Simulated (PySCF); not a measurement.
Isomers of C5H12ClFSi2.

All values: PBE0/pcSseg-1 (PySCF) at GFN2-xTB geometries, gas phase, one conformer each.

(1) Rank by the highest IAO charge on any atom, highest value first.
A. `[CH3:1][C:2]([CH3:3])=[CH:4][SiH2:5][Si@@H:6]([F:7])[CH2:8][Cl:9]` with C2–C4–Si5–Si6 -84°, C4–Si5–Si6–F7 -62°, Si5–Si6–C8–Cl9 65°
B. `[CH3:1][CH2:2][C@@H:3]1[SiH2:4][Si@@H:5]([CH2:6][Cl:7])[C@H:8]1[F:9]` with C1–C2–C3–Si4 -71°, Si4–Si5–C6–Cl7 -85°, C2–C3–Si4–Si5 -111°, C3–Si4–Si5–C6 -113°, Si4–Si5–C8–F9 -108°, C2–C3–C8–Si5 112°
C. `[F:1][CH2:2]/[CH:3]=[CH:4]\[SiH2:5][C@H:6]([SiH3:7])[CH2:8][Cl:9]` with F1–C2–C3–C4 2°, C3–C4–Si5–C6 178°, C4–Si5–C6–Si7 -66°, Si5–C6–C8–Cl9 179°
D. `[CH3:1][C:2]([CH3:3])=[CH:4][SiH2:5][C@@H:6]([F:7])[SiH2:8][Cl:9]` with C2–C4–Si5–C6 170°, C4–Si5–C6–F7 48°, Si5–C6–Si8–Cl9 -51°

(2) Rank by LUMO energy, highest first.
A. `[CH3:1][C:2]([CH3:3])=[CH:4][SiH2:5][C@@H:6]([F:7])[SiH2:8][Cl:9]` with C2–C4–Si5–C6 170°, C4–Si5–C6–F7 48°, Si5–C6–Si8–Cl9 -51°
B. `[F:1][CH2:2]/[CH:3]=[CH:4]\[SiH2:5][C@H:6]([SiH3:7])[CH2:8][Cl:9]` with F1–C2–C3–C4 2°, C3–C4–Si5–C6 178°, C4–Si5–C6–Si7 -66°, Si5–C6–C8–Cl9 179°
C. `[CH3:1][C:2]([CH3:3])=[CH:4][SiH2:5][Si@@H:6]([F:7])[CH2:8][Cl:9]` with C2–C4–Si5–Si6 -84°, C4–Si5–Si6–F7 -62°, Si5–Si6–C8–Cl9 65°

(3) Rank by dipole moment, highest first.
A. `[CH3:1][CH2:2][C@@H:3]1[SiH2:4][Si@@H:5]([CH2:6][Cl:7])[C@H:8]1[F:9]` with C1–C2–C3–Si4 -71°, Si4–Si5–C6–Cl7 -85°, C2–C3–Si4–Si5 -111°, C3–Si4–Si5–C6 -113°, Si4–Si5–C8–F9 -108°, C2–C3–C8–Si5 112°
B. `[F:1][CH2:2]/[CH:3]=[CH:4]\[SiH2:5][C@H:6]([SiH3:7])[CH2:8][Cl:9]` with F1–C2–C3–C4 2°, C3–C4–Si5–C6 178°, C4–Si5–C6–Si7 -66°, Si5–C6–C8–Cl9 179°
C. `[CH3:1][C:2]([CH3:3])=[CH:4][SiH2:5][C@@H:6]([F:7])[SiH2:8][Cl:9]` with C2–C4–Si5–C6 170°, C4–Si5–C6–F7 48°, Si5–C6–Si8–Cl9 -51°
D. `[CH3:1][C:2]([CH3:3])=[CH:4][SiH2:5][Si@@H:6]([F:7])[CH2:8][Cl:9]` with C2–C4–Si5–Si6 -84°, C4–Si5–Si6–F7 -62°, Si5–Si6–C8–Cl9 65°

Results:

(1) A (+0.942 e), D (+0.799 e), C (+0.752 e), B (+0.588 e).

(2) A (-0.25 eV), B (-0.59 eV), C (-0.79 eV).

(3) B (3.91 D), C (2.93 D), A (2.23 D), D (1.90 D).

All values together:

| SMILES | μ (D) | HOMO (eV) | LUMO (eV) | lowest IAO charge (e) | highest IAO charge (e) | lowest Hirshfeld charge (e) | highest Hirshfeld charge (e) |
| --- | --- | --- | --- | --- | --- | --- | --- |
| CC(C)=C[SiH2][Si@@H](F)CCl | 1.90 | -7.32 | -0.79 | -0.546 (F) | +0.942 (Si) | -0.216 (F) | +0.344 (Si) |
| CC[C@@H]1[SiH2][Si@@H](CCl)[C@H]1F | 2.23 | -7.55 | -0.79 | -0.507 (C) | +0.588 (Si) | -0.125 (C/F) | +0.256 (Si) |
| CC(C)=C[SiH2][C@@H](F)[SiH2]Cl | 2.93 | -7.34 | -0.25 | -0.470 (C) | +0.799 (Si) | -0.166 (C) | +0.337 (Si) |
| FC/C=C\[SiH2][C@H]([SiH3])CCl | 3.91 | -7.90 | -0.59 | -0.652 (C) | +0.752 (Si) | -0.203 (C) | +0.312 (Si) |

Conformers: `[CH3:1][C:2]([CH3:3])=[CH:4][SiH2:5][Si@@H:6]([F:7])[CH2:8][Cl:9]` with C2–C4–Si5–Si6 -84°, C4–Si5–Si6–F7 -62°, Si5–Si6–C8–Cl9 65°; `[CH3:1][CH2:2][C@@H:3]1[SiH2:4][Si@@H:5]([CH2:6][Cl:7])[C@H:8]1[F:9]` with C1–C2–C3–Si4 -71°, Si4–Si5–C6–Cl7 -85°, C2–C3–Si4–Si5 -111°, C3–Si4–Si5–C6 -113°, Si4–Si5–C8–F9 -108°, C2–C3–C8–Si5 112°; `[CH3:1][C:2]([CH3:3])=[CH:4][SiH2:5][C@@H:6]([F:7])[SiH2:8][Cl:9]` with C2–C4–Si5–C6 170°, C4–Si5–C6–F7 48°, Si5–C6–Si8–Cl9 -51°; `[F:1][CH2:2]/[CH:3]=[CH:4]\[SiH2:5][C@H:6]([SiH3:7])[CH2:8][Cl:9]` with F1–C2–C3–C4 2°, C3–C4–Si5–C6 178°, C4–Si5–C6–Si7 -66°, Si5–C6–C8–Cl9 179°.

Cost: 4 timed runs behind this (PBE0/pcSseg-1 NMR shielding; inputs of 21 atoms) took 57 s to 2.1 min of wall time each, on one thread of Arm Neoverse N1 or Arm Neoverse V2. The hosts were shared with other jobs, which can slow a run.
